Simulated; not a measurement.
Start from `OC1=CS1` and change one atom or group to get `Cl[SiH2]C1=CS1`.

PBE0-D4/def2-TZVP geometries, multiplicity 1. Each molecule was computed in one conformer, which needn't be the lowest.

```csv
property,`OC1=CS1`
LUMO energy (PBE0/def2-TZVPP) / eV,-0.50
size of the dipole moment (ωB97M-V/def2-TZVPP) / D,3.43
HOMO energy (ωB97M-V/def2-TZVPP) / eV,-7.54
HOMO–LUMO gap (PBE0/def2-TZVPP) / eV,4.85
"ideal-gas entropy at 298 K and 1 bar (rigid rotor, harmonic PBE0-D4/def2-TZVP) / J/(mol·K)",286
size of the dipole moment (B3LYP/def2-TZVPP) / D,3.43
```

Question: Give the same properties after the change, and the shifts. (Estimate.)

Answer: the program gave:
```tsv
property	`Cl[SiH2]C1=CS1`	shift
LUMO energy (PBE0/def2-TZVPP) / eV	-1.35	-0.85
size of the dipole moment (ωB97M-V/def2-TZVPP) / D	0.92	-2.51
HOMO energy (ωB97M-V/def2-TZVPP) / eV	-8.04	-0.50
HOMO–LUMO gap (PBE0/def2-TZVPP) / eV	4.53	-0.32
ideal-gas entropy at 298 K and 1 bar (rigid rotor, harmonic PBE0-D4/def2-TZVP) / J/(mol·K)	354	68
size of the dipole moment (B3LYP/def2-TZVPP) / D	0.89	-2.54
```

With PBE0 the HOMO falls by 0.53 eV and the LUMO falls by 0.85 eV, so the gap narrows by about 0.32 eV. PBE moves the HOMO by -0.55 eV and ωB97M-V by -0.50 eV. The zero-point energy changes by 12.9 kJ/mol with +6 modes. Dipoles are sizes alone; their direction can turn. Modes under 60 cm⁻¹, often nearly free rotors, make the harmonic entropy too high.

B3LYP here is the variant with VWN-RPA as its local correlation; programs differ in this.

Positive LUMOs are unbound, so they and the gaps depend on the basis.

Wall-clock times of runs on species here (6 to 8 atoms): PBE0-D4/def2-TZVPP single point (2 runs), 2.2 to 5.5 s each; B97M-V/def2-TZVPP single point (2 runs), 6 to 14 s each; wB97M-V/def2-TZVPP single point (2 runs), 8.5 to 20 s each; PBE0-D4/def2-TZVP relaxation (2 runs), 20 to 69 s each; PBE0-D4/def2-TZVP vibrational analysis (2 runs), 61 s to 3.8 min each. They ran on 2 threads of Arm Neoverse V1. The hosts were shared, and the program was a development build.
